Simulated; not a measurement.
A made-up structure of C₂H₂OTe, closed shell:

C1  (1.891, 0.158, -0.100)
C2  (0.704, -0.382, 0.165)
O3  (-0.542, -0.986, 0.465)
Te4  (-2.372, -0.421, 0.136)
H5  (2.948, 0.623, -0.330)
H6  (-2.629, 1.008, -0.337)
(Å)

It is relaxed with PBE-D4/def2-SVP and then PBE0-D4/def2-TZVP. Atoms count as bonded within 1.22 times the sum of their covalent radii (H–H: 0.88 Å). The end point is not checked to be a true minimum.

**Question.** Does its bonding change? (Judge from chemistry; the calculation decides.)

**Answer.** By the calculation: No: no bond forms or breaks.

Where it ends: The first stage lowers the energy by 1.89 eV in 13 steps. It ends as C₂H₂OTe ([CH][C][O][TeH]):
```
atom    x (Å)    y (Å)    z (Å)
  C1   1.6847   0.1248  -0.1483
  C2   0.6345  -0.2913   0.2606
  O3  -0.4659  -0.7458   0.7471
 Te4  -2.1372  -0.5901  -0.3659
  H5   2.6205   0.4846  -0.4993
  H6  -2.3365   1.0178   0.0059
```

Labels in which every atom is bracketed show which atoms are joined, not bond orders.

For scale, one of the runs: PBE0-D4/def2-TZVP relaxation, 155 basis functions, launched by `dft run in.yaml --threads 2 --pin off --events-out ev --progress --plain --max-ram 4352MiB`. The run took about 26 s on 2 CPU threads of an Intel Xeon Platinum 8259CL (shared host).
